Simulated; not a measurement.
Reactions of CH3BClFSe (`C[Se]B(F)Cl`).

Program: an electronic-structure code. Geometries: PBE0-D4/def2-TZVP. ΔE: electronic, gas phase. CCSD(T)/CBS adds triple-zeta CCSD(T) − MP2 to the extrapolated MP2 energy (def2 sets, frozen cores). This one scheme is used for every species, atoms too. Open shells (•) are unrestricted, without spin–orbit coupling. Spin–orbit coupling would lower the free atoms: a little for B, C, Cl, F; clearly for Se. For Se outer-core shells are correlated without core-valence functions, so the limit isn't a true one: a few kJ/mol of doubt a bond, and 10 to 20 or more in all where bonds break to atoms. Scalar relativity is left out up to krypton. Each species was taken in one conformer, which may not be the lowest.

Problem. Order these by ΔE at CCSD(T)/CBS, lowest first. (An estimate is asked.)
A. `C[Se]B(F)Cl` + HCl → `C[Se]B(Cl)Cl` + H–F
B. `C[Se]B(F)Cl` + H–F → `C[Se]B(F)F` + HCl
C. `C[Se]B(F)Cl` + `CBBO` → `CBBOC` + `FB(Cl)[SeH]`
D. `C[Se]B(F)Cl` → B• + C• + Cl• + F• + 3 H• + Se•
E. `C[Se]B(F)Cl` + CH₃OH → `COB(F)Cl` + `C[SeH]`
F. `C[Se]B(F)Cl` + H₂ → `C[Se]BF` + HCl

Solution. E (-70.1 kJ/mol), B (-51.8 kJ/mol), A (+43.6 kJ/mol), C (+51.8 kJ/mol), F (+64.8 kJ/mol), D (+3010.9 kJ/mol).

Largest T1 diagnostic: 0.014, for B•.

Wall times of runs on species here (2 to 13 atoms): PBE0-D4/def2-TZVP relaxation (13 runs), 0.15 to 44 s each; PBE0-D4/def2-TZVP vibrational analysis (13 runs), 0.15 s to 2.5 min each. They ran on 2 to 4 threads of various AMD EPYC, Arm Neoverse and Intel Xeon processors (where recorded). Some hosts were shared, and the program was a development build.
